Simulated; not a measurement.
A set of 12 reactions (ligand exchange), with CCSD(T)/CBS values in kJ/mol:

| reaction | ΔE |
| --- | --- |
| `BNC(=O)S` + `[SH][GeH3]` → `B[S][GeH3]` + `NC(=O)S` | 30.2 |
| `NC[SiH2]S` + `C=N` → `C=N[SiH2]S` + CH₃NH₂ | -48.6 |
| `CSS[SiH3]` + `BNC` → `BN(C)[SiH3]` + `CSS` | 23.4 |
| `CO[SiH2][SiH3]` + `O[SiH](O)O` → `CO[SiH2]O[SiH](O)O` + SiH₄ | -139.9 |
| `[SiH3][SnH2][Cl]` + HCl → `[Cl][SnH2][Cl]` + SiH₄ | -60.5 |
| `FC1([TeH])CO1` + `N[AsH2]` → `N[AsH][TeH]` + `FC1CO1` | -113.1 |
| `[CH3][Al]([F])[CH2]F` + HI → `[CH3][Al]([F])[I]` + `CF` | -181.1 |
| `C[S][SbH2]` + `C=C=N` → `C=C=[N][SbH2]` + CH₃SH | 37.3 |
| `O=COC[SiH3]` + `N[SiH](O)Cl` → `N[SiH](Cl)O[SiH3]` + `COC=O` | -123.3 |
| `CO[SiH2][SiH3]` + `[CH2]1[NH][AlH]1` → `[SiH3][SiH2][N]1[CH2][AlH]1` + CH₃OH | 13.2 |
| `[CH3][Zn][TeH]` + `F[Si](F)(F)S` → `[CH3][Zn][S][Si](F)(F)F` + H₂Te | 2.0 |
| `NCS[SiH3]` + `[NH2][GaH][OH]` → `[NH2][GaH][O][SiH3]` + `NCS` | -50.2 |

Calculated with an electronic-structure code (gas phase, PBE0-D4/def2-TZVP geometries, no zero-point term in ΔE). CBS: MP2 limit from def2 TZ/QZ plus the TZ coupled-cluster correction, frozen cores. This one scheme is used for every species. Functionals use def2-TZVPP. B3LYP here is the variant with VWN-RPA as its local correlation; programs differ in this. def2 core potentials past Kr. For As, Ga, Ge, I, Sb, Sn, Te outer-core shells are correlated without core-valence functions, which leaves a few kJ/mol of doubt a bond. Scalar relativity is left out up to krypton. Each species was taken in one conformer, which may not be the lowest.

Problem. Give the mean, mean absolute and largest difference (level minus CCSD(T)/CBS, kJ/mol) for: PBE-D4, r2SCAN-D4, B3LYP-D4, ωB97M-V, B2PLYP, r2SCAN, B3LYP, HF/def2-TZVPP, MP2/def2-TZVPP, SCS-MP2/def2-TZVPP, HF/def2-QZVPP, MP2/def2-QZVPP, SCS-MP2/def2-QZVPP, MP2/CBS(def2). (Estimate.)

Solution. The calculation gave: 
```json
{"level": "PBE-D4", "mean": "6.9", "mean absolute": "9.7", "largest": "25.9"}
{"level": "r2SCAN-D4", "mean": "0.5", "mean absolute": "3.4", "largest": "5.5"}
{"level": "B3LYP-D4", "mean": "-0.6", "mean absolute": "2.9", "largest": "10.4"}
{"level": "ωB97M-V", "mean": "0.6", "mean absolute": "2.5", "largest": "9.6"}
{"level": "B2PLYP", "mean": "-1.5", "mean absolute": "3.5", "largest": "-6.2"}
{"level": "r2SCAN", "mean": "0.7", "mean absolute": "3.6", "largest": "6.9"}
{"level": "B3LYP", "mean": "0.4", "mean absolute": "4.7", "largest": "11.8"}
{"level": "HF/def2-TZVPP", "mean": "-9.9", "mean absolute": "13.7", "largest": "-24.8"}
{"level": "MP2/def2-TZVPP", "mean": "-2.9", "mean absolute": "3.1", "largest": "-8.2"}
{"level": "SCS-MP2/def2-TZVPP", "mean": "-3.9", "mean absolute": "5.1", "largest": "-10.8"}
{"level": "HF/def2-QZVPP", "mean": "-10.7", "mean absolute": "14.5", "largest": "-26.8"}
{"level": "MP2/def2-QZVPP", "mean": "-2.9", "mean absolute": "3.2", "largest": "-8.9"}
{"level": "SCS-MP2/def2-QZVPP", "mean": "-3.9", "mean absolute": "4.5", "largest": "-9.2"}
{"level": "MP2/CBS(def2)", "mean": "-2.5", "mean absolute": "3.8", "largest": "-11.1"}
```

The largest T1 diagnostic in the set is 0.016, for `BNC(=O)S` (customary mark 0.02).

CCSD(T)/CBS is a level of theory with its own doubt, and the functionals carry their triple-zeta basis error, so these figures describe this set and don't rank the functionals.

Wall-clock times of runs on species here (2 to 15 atoms): PBE-D4/def2-TZVPP single point (46 runs), 0.25 to 13 s each on 2 to 4 threads, plus one NVIDIA H100 GPU for 3 of the runs; B3LYP-D4/def2-TZVPP single point (46 runs), 0.25 to 12 s each on 2 to 4 threads, plus one NVIDIA H100 GPU for 3 of the runs; B97M-V/def2-TZVPP single point (41 runs), 0.7 to 18 s each on 2 to 4 threads, plus one NVIDIA H100 GPU for 2 of the runs; CCSD(T)/def2-QZVPP single point (9 runs), 0.95 to 87 s each on 2 to 4 threads; PBE0-D4/def2-TZVP relaxation (46 runs), 0.65 to 98 s each on 2 to 4 threads, plus one NVIDIA H100 GPU for 3 of the runs; PBE0-D4/def2-TZVP vibrational analysis (41 runs), 1.5 s to 3.8 min each on 2 to 4 threads, plus one NVIDIA H100 GPU for 2 of the runs. They ran on various AMD EPYC, Arm Neoverse and Intel Xeon processors (where recorded). Some hosts and some GPUs were shared with other jobs. The program was a development build.
